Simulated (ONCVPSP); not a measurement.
## Logarithmic derivatives: Ta (Z = 73), ONCV

| Property | Result |
| --- | --- |
| Element | Ta |
| Generator | ONCVPSP 4.0.1 |
| Type | optimised norm-conserving Vanderbilt (ONCV) |
| Functional | PBE |
| Relativity | scalar-relativistic |
| Frozen core | [Xe] 4f14 |
| Valence charge | 5 |
| Reference configuration | 5d3 6s2 |
| Partial waves | 6s: rc 3.00 bohr, ncon 4, nbas 9, qcut 2.1 1/bohr, 2 projectors, debl 2.7 Ha; p scattering state at 0.2 Ha: rc 2.25 bohr, ncon 3, nbas 7, qcut 3.2 1/bohr, 3 projectors, debl 0.4 Ha; 5d: rc 2.60 bohr, ncon 4, nbas 9, qcut 5.6 1/bohr, 2 projectors, debl 2.2 Ha |
| Local potential | polynomial inside 2.10 bohr (lpopt 5, dvloc0 1 Ha) |
| Core correction | Teter function fitted to the true core (icmod 2), fcfact 0.65 |

The phase is arctan(r·R′/R) of the radial function R(r), unwrapped; energies in Ha, scanned from -2 to 5 Ha. A pole is an energy at which the radial function vanishes at the test radius. The pseudo phase is shifted by a multiple of π to meet the all-electron one at the reference energy, and phase errors are pseudo minus all-electron; the curves can meet again beyond the range given. Levels narrower than the energy grid can be missing from the lists of poles.

| channel | radius (bohr) | reference energy (Ha) | poles, all-electron | poles, pseudo | unbroken range about the reference energy with phases within 0.05 rad | phase error 1 Ha above the reference energy (rad) |
| --- | --- | --- | --- | --- | --- | --- |
| s | 3.05 | -0.20 | 0.55, 3.89 | 0.52, 2.03, 3.99 | below 1.2 | -0.016 |
| p | 2.29 | 0.20 | -1.29, 3.35 | -1.29, 3.39 | -1.5 to 2.3 | -0.000 |
| d | 2.64 | -0.13 | 0.22, 3.44 | 0.22, 3.44 | the whole range | +0.001 |

Note: ghosts flagged at negative energy: p at -39.5 eV; GHOST(+) flagged for s at 55.5 eV, p at 66.9 eV. A true bound ghost makes a file unfit for plane-wave use.

Phases in the s channel:

```tsv
E (Ha)	all-electron	pseudo
-1.98	1.344	1.341
-1.62	1.303	1.300
-1.26	1.233	1.229
-0.90	1.078	1.072
-0.54	0.500	0.491
-0.18	-0.998	-0.999
0.18	-1.420	-1.424
0.54	-1.568	-1.577
0.90	-1.671	-1.691
1.26	-1.802	-1.859
1.62	-2.152	-2.513
1.98	-3.759	-4.414
2.34	-4.402	-7.538
2.70	-4.554	-7.694
3.06	-4.624	-7.761
3.42	-4.669	-7.803
3.78	-4.703	-7.836
4.14	-4.733	-7.867
4.50	-4.766	-7.902
4.86	-4.806	-7.963
```

The ONCVPSP run behind this took 6.2 s of wall time on one thread (processor not recorded).
